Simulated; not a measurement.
**A barrier at the coupled-cluster level**

Start structure (GaNH₈O, closed shell), relaxed at PBE0-D4/def2-TZVP:

```
11
angstrom
Ga -1.6088 0.5072 -0.7725
H -0.3452 0.2858 -1.7195
H -2.5561 -0.7451 -0.5654
H -2.2195 1.9554 -0.7051
H 0.3433 0.0083 0.8655
O -0.5730 0.3976 1.0472
H 1.5420 -0.3794 -0.7720
N 1.7867 -0.4964 0.2078
H -1.0284 -0.1787 1.6660
H 2.0792 -1.4563 0.3428
H 2.5798 0.1016 0.4052
```

The step: GaH₃ + H₂O + NH₃ → GaH₃O ([OH][GaH2]) + NH₃ + H₂; bonds formed: H2–H7, H5–N8; dative contacts that become bonds: Ga1–O6; bonds broken: Ga1–H2, H5–O6, H7–N8. Basis: def2-TZVPP and def2-QZVPP; cores frozen in the correlated methods. Filled d shells of the heavier atoms are correlated. The def2 sets are not built for correlating such inner shells, so the correlated values are less sure here. Extrapolation: Hartree–Fock as exp(−7.88 √X), correlation as X^−2.97. Energies below are by CCSD(T) at an estimated basis limit (MP2 extrapolated from triple and quadruple zeta, plus CCSD(T) − MP2 in triple zeta).

(1) What are the electronic barrier and the energy of the step, from the start structure to the end structure? (To be estimated.)

T1 diagnostic: at most 0.013.

Results:

(1) By the calculation: Barrier 0.820 eV; step energy 0.385 eV (uphill); reverse barrier, their difference, 0.435 eV. Barrier and step energy count from the start structure, the reverse barrier from the end structure.

The saddle point: One imaginary mode of 707i cm⁻¹.
```
  pair  start (Å)  saddle (Å)  end (Å)
Ga1–O6       2.10        1.87     1.81
 H2–H7       2.21        0.99     0.77
 H5–N8       1.66        1.04     1.02
Ga1–H2       1.59        1.79     2.29
 H5–O6       1.01        1.77     2.15
 H7–N8       1.02        1.35     2.24
```

Zero-point energy (harmonic, PBE0-D4): ZPE is 2.261 eV at the start and 2.161 eV at the saddle, so the barrier goes from 0.820 to 0.721 eV.

The step is the kind of ligand exchange by which a precursor binds to a hydroxyl group, or is hydrolysed, in atomic layer deposition of oxides.

Labels in which every atom is bracketed show which atoms are joined, not bond orders.

For scale, one of the runs: CCSD(T)/def2-TZVPP, 222 basis functions, launched by `dft run in.yaml --threads 4 --pin off --events-out ev --progress --plain --max-ram 9574MiB`. Hardware: 4 CPU threads of an Arm Neoverse V2, shared host. Wall time 110 s; peak host memory 3.6 GiB.
